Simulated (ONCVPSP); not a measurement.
## How hard is this Mg (Z = 12) ONCV potential?

ONCVPSP 4.0.1 input, shortened (lines: element, Z, core and valence counts, functional; n l f; lmax; l rc ep ncon nbas qcut; lloc lpopt rc5 dvloc0; l nproj debl; icmod fcfact rcfact), PBEsol, scalar-relativistic:

```
  Mg 12.00    2    2  -116133      upf
    1    0    2.00
    2    0    2.00
    2    1    6.00
    3    0    2.00
    2
    0    1.85    0.00    4    9    3.90
    1    0.75    0.00    4    7   22.00
    2    1.65    0.14    4    9    5.10
    4    1    0.60    0.00
    0    2    3.40
    1    2    0.90
    2    2    1.60
    0    0.00    0.00
```

In the p channel the program set the typed energies aside and used -1.711, 0.250 Ha.

Question: For each optimised wave give the share of its norm inside rc, the residual kinetic energy above qcut (Ha) and the cutoffs (Ha) for errors of 10, 1, 0.1 and 0.01 mHa per electron.

Answer:

```csv
wave,norm inside rc,residual KE,10 mHa,1 mHa,0.1 mHa,0.01 mHa
3s,0.129,5.1e-05,2.1,3.8,5.6,59.6
s projector 2,0.131,1.4e-02,10.8,79.9,94.2,125.9
2p,0.644,1.5e-08,114.0,145.3,172.9,195.0
p projector 2,0.043,2.3e-09,79.2,117.8,150.4,178.3
d projector 1,0.011,2.7e-05,1.4,5.2,10.3,20.4
d projector 2,0.252,5.1e-03,11.4,16.4,34.4,80.7
```

The occupied waves need 145 Ha and 173 Ha for 1 and 0.1 mHa. Note: no bound ghost flagged; GHOST(+) flagged for s at 15.3 eV, d at 100.6 eV. 2 of 4 tests not solved or not reliable.

Time and hardware: the ONCVPSP run behind this took 3.7 s of wall time on one thread (processor not recorded).
